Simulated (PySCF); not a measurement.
Ga(OCMe2)F3, C₃H₆F₃GaO.
Geometry (PBE0-D3(BJ)/def2-SVP, Å), atoms numbered from 1 in this order:
```
atom  x, y, z in Å
Ga1   -0.5616   -1.0447   -2.0269
O2    -0.4981   -0.9723   -0.0309
C3    -0.0097   -0.0341    0.6096
C4    -0.0265   -0.0997    2.0935
C5     0.5848    1.1414   -0.0764
H6     1.0011    0.0063    2.4756
H7    -0.5933    0.7616    2.4838
H8    -0.4728   -1.0386    2.4404
H9    -0.1835    1.5709   -0.7424
H10    1.3777    0.7719   -0.7498
H11    0.9738    1.8942    0.6179
F12    1.1638   -0.8943   -2.3504
F13   -1.4404    0.4560   -2.3102
F14   -1.3346   -2.5622   -2.3906
```

Computed at PBE0/pcSseg-1 (pcSseg-2 on Ga) (PySCF, non-relativistic), with Q(69Ga) = 0.171 b, Q(17O) = −0.0256 b: Ga1, 69Ga (I = 3/2): χzz = 58.52 MHz, η = 0.258; O2, 17O (I = 5/2): χzz = 9.134 MHz, η = 0.141.

(1) Where would the pure quadrupole (NQR) lines of 69Ga at Ga1 fall for the rigid, isolated species?

(2) Where would the pure quadrupole (NQR) lines of 17O at O2 fall for the rigid, isolated species?

## Answers

(1) From ν = (|χ|/2)√(1 + η²/3): ν = 29.58 MHz (gallium bonded to 3 F and O).

(2) From the eigenvalues of H = χ/[4I(2I − 1)] × [3Iz² − I(I + 1) + η(Ix² − Iy²)], steps between neighbouring levels, labelled as for η = 0: ±1/2↔±3/2 1.399 MHz, ±3/2↔±5/2 2.729 MHz (oxygen bonded to C and Ga).

In a crystal, neighbours and librations shift these lines. The calculation is non-relativistic, for gallium too. A larger basis could move these couplings by a tenth or more.

One conformer stands for the species.

Run time: the PBE0/pcSseg-1 Ga:pcSseg-2 NMR shielding run behind this (14 atoms in its input) took 42 s (wall time) on one thread of Arm Neoverse V1, with a peak memory of 1.1 GiB. The host was shared, so the time is rough.
